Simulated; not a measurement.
Input (wB97X-V/def2-TZVP):

Input:
```yaml
crystal:
  periodic: [false, false, false]
  atoms:
    - {symbol: Ta, position_ang: [-0.00000000, -0.00000000, -0.13332908]}
    - {symbol: C, position_ang: [0.00000000, 0.00000000, 1.62217045]}
basis:
  gaussian:
    orbitals: def2-TZVP
hamiltonian:
  xc: {name: wB97X-V}
magnetization: {spin_polarized: true, initial_magnetization: 1}
relax: {f_tol: 0.003, max_steps: 100}
```

Output:

```
Functional definition: wB97X-V
integrals: 0.03 GiB planned
541 factors; their error is unknown
integrals: 0.07 GiB planned
126 factors; integrals over basis functions are off by at most 1.7e-5 eV
mean field: 0.34 GiB planned
mean field evaluation 1: about -2560.9341 eV, gradient 6.2e1 eV
mean field evaluation 2: about -2471.0515 eV, gradient 1.3e2 eV
mean field evaluation 4: about -2579.5896 eV, gradient 4.2e0 eV
mean field evaluation 8: about -2579.6864 eV, gradient 2.5e-1 eV
mean field evaluation 16: about -2579.8811 eV, gradient 5.1e0 eV
mean field evaluation 32: about -2580.1051 eV, gradient 1.4e-5 eV
mean field -2580.10506104 eV, -94.8171121350 hartree, gradient 1.3e-5 eV, S^2 0.943727; 5 other end points of the search recorded, 0 dependent functions left out
the calculation of the forces begins
reference -2580.10505958 eV, -94.8171120815 hartree; 10, 9 occupied and 61, 62 virtual orbitals, 541 factors
relax step   1: F+E_penalty+E_count = -2580.10506104 eV  Δ(F+E_penalty+E_count) = +0.000e0 eV  max|allowed force component| = 9.006e-1 eV/Å  Δτ_max = 0.0000 Å  (200 SCF iters, accepted)
these checks for a lower state are left out or cut short: starts, cluster_reference, orbital_swaps, neighbouring_geometries, increment
integrals: 0.03 GiB planned
541 factors; their error is unknown
integrals: 0.07 GiB planned
126 factors; integrals over basis functions are off by at most 1.7e-5 eV
mean field: 0.34 GiB planned
mean field evaluation 64: about -2580.1158 eV, gradient 2.2e-4 eV
mean field -2580.11581625 eV, -94.8175073819 hartree, gradient 3.3e-6 eV, S^2 0.913912; 0 other end points of the search recorded, 0 dependent functions left out
the calculation of the forces begins
reference -2580.11581480 eV, -94.8175073285 hartree; 10, 9 occupied and 61, 62 virtual orbitals, 541 factors
relax step   2: F+E_penalty+E_count = -2580.11581625 eV  Δ(F+E_penalty+E_count) = -1.076e-2 eV  max|allowed force component| = 3.176e-1 eV/Å  Δτ_max = 0.0088 Å  (83 SCF iters, accepted)
these checks for a lower state are left out or cut short: starts, cluster_reference, orbital_swaps, neighbouring_geometries, increment
integrals: 0.03 GiB planned
541 factors; their error is unknown
integrals: 0.07 GiB planned
126 factors; integrals over basis functions are off by at most 1.7e-5 eV
mean field: 0.34 GiB planned
mean field -2580.11731407 eV, -94.8175624257 hartree, gradient 5.4e-7 eV, S^2 0.895477; 0 other end points of the search recorded, 0 dependent functions left out
the calculation of the forces begins
reference -2580.11731262 eV, -94.8175623726 hartree; 10, 9 occupied and 61, 62 virtual orbitals, 541 factors
relax step   3: F+E_penalty+E_count = -2580.11731407 eV  Δ(F+E_penalty+E_count) = -1.498e-3 eV  max|allowed force component| = 3.866e-3 eV/Å  Δτ_max = 0.0047 Å  (142 SCF iters, accepted)
these checks for a lower state are left out or cut short: starts, cluster_reference, orbital_swaps, neighbouring_geometries, increment
integrals: 0.03 GiB planned
541 factors; their error is unknown
integrals: 0.07 GiB planned
126 factors; integrals over basis functions are off by at most 1.7e-5 eV
mean field: 0.34 GiB planned
mean field evaluation 96: about -2580.1173 eV, gradient 5.1e-7 eV
mean field -2580.11731429 eV, -94.8175624338 hartree, gradient 7.9e-7 eV, S^2 0.895240; 0 other end points of the search recorded, 0 dependent functions left out
the calculation of the forces begins
reference -2580.11731284 eV, -94.8175623807 hartree; 10, 9 occupied and 61, 62 virtual orbitals, 541 factors
relax step   4: F+E_penalty+E_count = -2580.11731429 eV  Δ(F+E_penalty+E_count) = -2.205e-7 eV  max|allowed force component| = 4.345e-5 eV/Å  Δτ_max = 0.0001 Å  (122 SCF iters, accepted)
integrals: 0.03 GiB planned
541 factors; their error is unknown
integrals: 0.07 GiB planned
126 factors; integrals over basis functions are off by at most 1.7e-5 eV
mean field: 0.34 GiB planned
mean field evaluation 128: about -2579.9780 eV, gradient 1.8e0 eV
mean field -2580.11731429 eV, -94.8175624338 hartree, gradient 7.9e-7 eV, S^2 0.895240; 7 other end points of the search recorded, 0 dependent functions left out
the calculation of the forces begins
reference -2580.11731284 eV, -94.8175623807 hartree; 10, 9 occupied and 61, 62 virtual orbitals, 541 factors
Total energy: -2580.11731284 eV, -94.8175623807 hartree
Atom 0 at    -0.000000     0.000000    -0.119812 Å, force     0.000000     0.000000     0.000043 eV/Å
Atom 1 at     0.000000    -0.000000     1.608654 Å, force    -0.000000     0.000000    -0.000043 eV/Å
Dipole moment:    -0.000000     0.000000    -0.748786 e Å
```

The spin state was set by rule; other spins were not relaxed.

The determinant is spin-contaminated: <S^2> is 0.90 against 0.75 for a pure state.
